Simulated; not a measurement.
`N[SiH2]C(N)[SiH3]` and `N[CH]([AlH2])[SiH3]` differ in one atom or group.

PBE0-D4/def2-TZVP geometries, multiplicity 1. Each molecule was computed in one conformer, which needn't be the lowest.

```tsv
property	`N[SiH2]C(N)[SiH3]`
HOMO–LUMO gap (PBE/def2-TZVPP) / eV	4.76
HOMO energy (PBE0/def2-TZVPP) / eV	-6.59
HOMO energy (ωB97M-V/def2-TZVPP) / eV	-8.87
LUMO energy (PBE/def2-TZVPP) / eV	-0.51
LUMO energy (PBE0/def2-TZVPP) / eV	0.32
size of the dipole moment (PBE/def2-TZVPP) / D	1.55
```

(1) What does the change do to each property? (Best estimate.)

Answers

(1) The program gave:
```tsv
property	`N[CH]([AlH2])[SiH3]`	shift
HOMO–LUMO gap (PBE/def2-TZVPP) / eV	3.28	-1.48
HOMO energy (PBE0/def2-TZVPP) / eV	-6.92	-0.33
HOMO energy (ωB97M-V/def2-TZVPP) / eV	-9.29	-0.42
LUMO energy (PBE/def2-TZVPP) / eV	-2.23	-1.72
LUMO energy (PBE0/def2-TZVPP) / eV	-1.46	-1.78
size of the dipole moment (PBE/def2-TZVPP) / D	1.87	0.32
```

With PBE0 the HOMO falls by 0.33 eV and the LUMO falls by 1.78 eV, so the gap narrows by about 1.45 eV. PBE moves the HOMO by -0.25 eV and ωB97M-V by -0.42 eV. Dipoles are sizes alone; their direction can turn.

Positive LUMOs are unbound, so they and the gaps depend on the basis.

Wall times of runs on species here: PBE0-D4/def2-TZVP relaxation (2 runs), 29 to 45 s each. They ran on 2 to 4 threads of AMD EPYC 7R13 or Arm Neoverse V1, plus one NVIDIA H100 GPU for one of the runs. Shared hosts and GPUs; development build.
